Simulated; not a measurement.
`FCOB[SiH3]` + `CO[SiH](O)F` → `CO[SiH](F)O[SiH3]` + `BOCF`  (cleavage of the Si–B bond)

Calculated with an electronic-structure code (gas phase, PBE0-D4/def2-TZVP geometries, no zero-point term in ΔE). CCSD(T)/CBS is the MP2 limit (def2-TZVPP, def2-QZVPP) plus CCSD(T) − MP2 in def2-TZVPP, frozen cores. DFT in def2-TZVPP. B3LYP here is the variant with VWN-RPA as its local correlation; programs differ in this. Each species was taken in one conformer, which may not be the lowest.

**Question.** Is it downhill or uphill in electronic energy at CCSD(T)/CBS, and by how much? (Best estimate.)

**Answer.** The calculation gave: Downhill: ΔE = -31.1 kcal/mol.

**Question.** What do these levels give: r2SCAN-D4, B2PLYP, PBE, PBE0, B3LYP, MP2/def2-TZVPP, CCSD/def2-TZVPP, MP2/def2-QZVPP, SCS-MP2/def2-QZVPP, HF/CBS(def2), MP2/CBS(def2), CCSD/CBS(def2)? (Estimate.)

**Answer.** The program gave: r2SCAN-D4 -29.2, B2PLYP -32.2, PBE -24.9, PBE0 -27.2, B3LYP -31.3, MP2/def2-TZVPP -32.8, CCSD/def2-TZVPP -31.8, MP2/def2-QZVPP -33.2, SCS-MP2/def2-QZVPP -34.3, HF/CBS(def2) -39.0, MP2/CBS(def2) -33.1, CCSD/CBS(def2) -32.1 kcal/mol.

Largest T1 diagnostic among the species: 0.014.

In def2-TZVPP, CCSD(T) changes the Hartree–Fock value by +7.3 kcal/mol (the triples alone add +1.0 kcal/mol) and MP2 changes it by +5.3 kcal/mol. From PBE to PBE0 (25 % exact exchange), in def2-TZVPP and without D4, ΔE moves by −2.3 kcal/mol.

Wall times of runs on species here (8 to 13 atoms): PBE0-D4/def2-TZVPP single point (4 runs), 1.9 to 8 s each on 2 to 4 threads, plus one NVIDIA H100 GPU for one of the runs; PBE0-D4/def2-TZVP vibrational analysis (3 runs), 76 s to 2.7 min each on 2 to 4 threads. They ran on various AMD EPYC and Arm Neoverse processors (where recorded). Some hosts and some GPUs were shared with other jobs. The program was a development build.
